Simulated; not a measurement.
Trial structure: WC, multiplicity 3.

```xyz
2

W     -0.0279    -0.0383    -1.2002
C      0.0279     0.0383     1.2002
```
Charge 0, spin multiplicity 3.

Problem. Does this structure survive relaxation with PBE/def2-TZVP with def2 ECPs, unrestricted, and what comes out?

Solution. After 6 energy evaluations the energy has fallen by 67.8 kcal/mol and the intended bonds are there. The end point (C∞v): minimum.

Final geometry:
Distances (Å): W1–C2 1.717.

No other multiplicity that converged ends lower. At the end point <S²> = 2.03. Spin–orbit coupling is left out, which matters for heavy atoms. Bonds are judged by distance (1.2 times the sum of covalent radii, 1.32 for bridging hydrogen, 1.5 where pieces are held stiffly; atoms across a flat four-ring of two O, N, S or halogen bridges, and doubly bridged s-block atoms, are not joined).
